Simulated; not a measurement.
One change: `C=C[SiH](O)F` becomes `C=C[SiH](F)O[SiH3]`.

PBE0-D4/def2-TZVP geometries, multiplicity 1. Each molecule was computed in one conformer, which needn't be the lowest.

| property | `C=C[SiH](O)F` |
| --- | --- |
| HOMO–LUMO gap (PBE/def2-TZVPP) / eV | 5.41 |
| zero-point energy (PBE0-D4/def2-TZVP) / kJ/mol | 180.9 |
| HOMO–LUMO gap (B3LYP/def2-TZVPP) / eV | 7.08 |
| size of the dipole moment (B3LYP/def2-TZVPP) / D | 2.19 |
| HOMO–LUMO gap (PBE0/def2-TZVPP) / eV | 7.55 |
| LUMO energy (B3LYP/def2-TZVPP) / eV | -1.08 |

(1) What does the change do to each property? (Estimate.)

## Answers

(1) Computed: 
```
                                        property  `C=C[SiH](F)O[SiH3]`  shift
             HOMO–LUMO gap (PBE/def2-TZVPP) / eV                  5.39  -0.02
  zero-point energy (PBE0-D4/def2-TZVP) / kJ/mol                 222.8   41.9
           HOMO–LUMO gap (B3LYP/def2-TZVPP) / eV                  7.07  -0.01
size of the dipole moment (B3LYP/def2-TZVPP) / D                  1.55  -0.64
            HOMO–LUMO gap (PBE0/def2-TZVPP) / eV                  7.54  -0.01
             LUMO energy (B3LYP/def2-TZVPP) / eV                 -1.03   0.05
```

The zero-point energy changes by 41.9 kJ/mol with +9 modes. Dipoles are sizes alone; their direction can turn.

B3LYP here is the variant with VWN-RPA as its local correlation; programs differ in this.

Positive LUMOs are unbound, so they and the gaps depend on the basis.

Wall-clock times of runs on species here (10 to 13 atoms): PBE0-D4/def2-TZVPP single point (2 runs), 2.9 to 3.1 s each on 2 to 4 threads, plus one NVIDIA H100 GPU for one of the runs; PBE0-D4/def2-TZVP vibrational analysis (2 runs), 77 s to 2 min each on 2 to 4 threads, plus one NVIDIA H100 GPU for one of the runs. The processor was Intel Xeon at 2.8 GHz (where recorded). Some hosts and some GPUs were shared with other jobs. The program was a development build.
